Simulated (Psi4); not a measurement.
H3AlCl2N, charge +1, singlet, geometry from GFN2-xTB (such geometries of metal compounds can be far from the true shape).

Here is a job for Psi4.
```
memory 2 GB

molecule {
1 1
Al   -0.00023242    0.07547241    0.02415049
Cl    1.37131826    0.92617061   -1.14370739
Cl   -1.40055034    0.20978969    1.43428378
N     0.04797424   -1.91658311   -0.49172590
H    -0.47211617   -2.08812190   -1.35926621
H    -0.36355665   -2.53377754    0.21514531
H     0.99982017   -2.25448524   -0.66755296
}

set {
  basis sto-3g
}

energy('r2scan')
print_variables()
```

### Question
Estimate the number of basis functions that R2SCAN/STO-3G (Psi4) returns for this input.

### Answer
35

### Question
Give the nuclear repulsion energy at the level R2SCAN/STO-3G.

### Answer
254.4130 Eh

### Question
Estimate the total energy that R2SCAN/STO-3G returns for this input.

### Answer
-1205.6513 Eh
